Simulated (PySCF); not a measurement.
C₃H₇FGeO₂.
Numbering: `[F:1][CH2:2][C@@H:3]1[CH2:4][O:5][GeH2:6][O:7]1` (hydrogens: H8, H9 on C2; H10 on C3; H11, H12 on C4; H13, H14 on Ge6)

Level: PBE0/pcSseg-1 and CAM-B3LYP/def2-SVPD in PySCF, non-relativistic, on one gas-phase PBE0-D3(BJ)/def2-SVP geometry that isn't relaxed in the solvent. The solvent is an IEF-PCM continuum (cavity from Bondi-type radii × 1.2). Specific hydrogen bonds and non-electrostatic terms are outside this model. Spin–orbit coupling is left out although an atom past zinc is present.

Gas phase at PBE0/pcSseg-1: HOMO -7.93 eV, LUMO 0.00 eV, dipole 1.81 D.

What does the continuum do to the energy, the frontier levels and the dipole at PBE0/pcSseg-1 in acetone and acetonitrile?

| solvent | ε | E(solvent) − E(gas) (kJ/mol) | polarisation term (kJ/mol) | distortion of the solute (kJ/mol) | HOMO (eV) | LUMO (eV) | dipole (D) |
| --- | --- | --- | --- | --- | --- | --- | --- |
| acetone | 20.49 | -21.82 | -23.68 | 1.86 | -7.86 | 0.21 | 2.14 |
| acetonitrile | 35.69 | -22.58 | -24.56 | 1.98 | -7.86 | 0.21 | 2.16 |

The first energy column is the sum of the next two and covers electrostatics alone. From acetone to acetonitrile the lowering changes by a factor 1.03, Onsager's factor (ε − 1)/(2ε + 1) by 1.03 and ε itself by 1.7.

Which radius a makes the point-dipole formula ΔE = −[(ε − 1)/(2ε + 1)]·μ²/a³ give the value in acetonitrile, with the gas-phase dipole?

μ = 0.711 au and |ΔE| = 0.00860 Eh give a = 1.61 Å; the farthest nucleus lies 3.32 Å from the centroid of the nuclei, so such a sphere wouldn't even hold the nuclei. The formula assumes a rigid point dipole at the centre of a sphere.

Which ESP-fitted charges (PBE0/pcSseg-1) respond most in acetone (means over atoms taken as equivalent)?

```
atoms                      environment  gas (e)  solvent (e)  change
   O5        oxygen bonded to C and Ge   -0.511       -0.556  -0.045
   O7        oxygen bonded to C and Ge   -0.558       -0.597  -0.039
  Ge6  germanium bonded to 2 O and 2 H   +0.800       +0.828  +0.028
   C3       sp3 carbon bound to oxygen   +0.244       +0.268  +0.024
   F1                   alkyl fluorine   -0.231       -0.252  -0.021
   H9               methylene hydrogen   +0.107       +0.119  +0.012
  H14                    Ge–H hydrogen   -0.086       -0.075  +0.011
  H11               methylene hydrogen   +0.068       +0.078  +0.010
```

Which Mayer bond orders change most in acetone?

```
   bond  length (Å)    gas  solvent  change
 O5–Ge6       1.787  0.850    0.827  -0.023
 Ge6–O7       1.793  0.824    0.806  -0.018
  F1–C2       1.372  0.892    0.875  -0.017
  C4–O5       1.412  0.897    0.889  -0.008
  O7–C3       1.414  0.872    0.866  -0.006
Ge6–H14       1.536  0.910    0.915  +0.005
Ge6–H13       1.534  0.914    0.918  +0.004
  C3–C4       1.537  0.986    0.989  +0.003
```

Gas phase at CAM-B3LYP/def2-SVPD: HOMO -9.46 eV, LUMO 0.57 eV, dipole 1.99 D.

What does the continuum do to the energy, the frontier levels and the dipole at CAM-B3LYP/def2-SVPD in acetone?

| solvent | ε | E(solvent) − E(gas) (kJ/mol) | polarisation term (kJ/mol) | distortion of the solute (kJ/mol) | HOMO (eV) | LUMO (eV) | dipole (D) |
| --- | --- | --- | --- | --- | --- | --- | --- |
| acetone | 20.49 | -22.90 | -25.32 | 2.42 | -9.38 | 0.81 | 2.38 |

How does the static polarisability (CAM-B3LYP/def2-SVPD, frozen core, with the continuum's full static response) change?

```
 medium  isotropic (au)  principal values (au)  ⟨r²⟩ of the electrons (bohr²)
    gas            69.6       62.8, 64.3, 81.7                         1216.2
acetone            89.7      82.2, 87.0, 100.0                         1216.1
```

The isotropic value in acetone is 1.29 times the gas-phase one; no cavity-field correction is applied. ⟨r²⟩ is taken about the centre of nuclear charge.

On an Arm Neoverse V1 with one thread, shared host, this took 23 s wall and 0.96 GiB of memory at its peak. This is the whole shielding run at PBE0/pcSseg-1 in acetonitrile, SCF included.
